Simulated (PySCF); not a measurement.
Compound: cyclo-(Cl2SnNMe)2, C₂H₆Cl₄N₂Sn₂.
Bonds: Sn1–Cl2, Sn1–Cl3, Sn1–N4, Sn1–N9, N4–C5, N4–Sn6, Sn6–Cl7, Sn6–Cl8, Sn6–N9, N9–C10. Hydrogens: H11, H12, H13 on C5; H14, H15, H16 on C10.

The closed-shell ground state was solved at several levels (PySCF, density fitting, gas phase). The structure is a single PBE0-D3(BJ)/def2-SVP conformer in the gas phase; no vibrational or solvent corrections. Atoms past krypton carry effective core potentials; spin–orbit coupling is left out.

```json
{"level": "B3LYP/def2-SVPD", "basis functions": "300", "HOMO (eV)": "-6.98", "LUMO (eV)": "-3.40", "gap (eV)": "3.58", "dipole (D)": "0.13"}
{"level": "PBE0/pcSseg-1 (def2-TZVP on Sn)", "basis functions": "294", "HOMO (eV)": "-7.19", "LUMO (eV)": "-3.09", "gap (eV)": "4.10", "dipole (D)": "0.15"}
```

What might B3LYP/pcSseg-1 (def2-TZVP on Sn) (294 basis functions) give for the same quantities?

HOMO -6.93 eV, LUMO -3.33 eV, gap 3.60 eV, dipole 0.14 D.

Over all these levels, which gives the widest orbital gap and which the narrowest?

PBE0/pcSseg-1 (def2-TZVP on Sn) (global hybrid, 25 % exact exchange) has the widest, 4.10 eV, and B3LYP/def2-SVPD (global hybrid, 20 % exact exchange) the narrowest, 3.58 eV. Functional and basis both differ between the two, so the spread mixes both effects.

How far do the dipole and the HOMO energy spread over the levels?

The dipole runs from 0.13 to 0.15 D (mean 0.14 D) and the HOMO from -7.19 to -6.93 eV.

Wall time of the runs with 16 atoms in the input: B3LYP/pcSseg-1 Sn:def2-TZVP NMR shielding, 4.3 min; PBE0/pcSseg-1 Sn:def2-TZVP NMR shielding, 5.6 min; TDDFT B3LYP/def2-SVPD, 21 min. They ran on one thread of AMD EPYC. This isn't a like-for-like benchmark. The hosts were shared, so the times are rough.
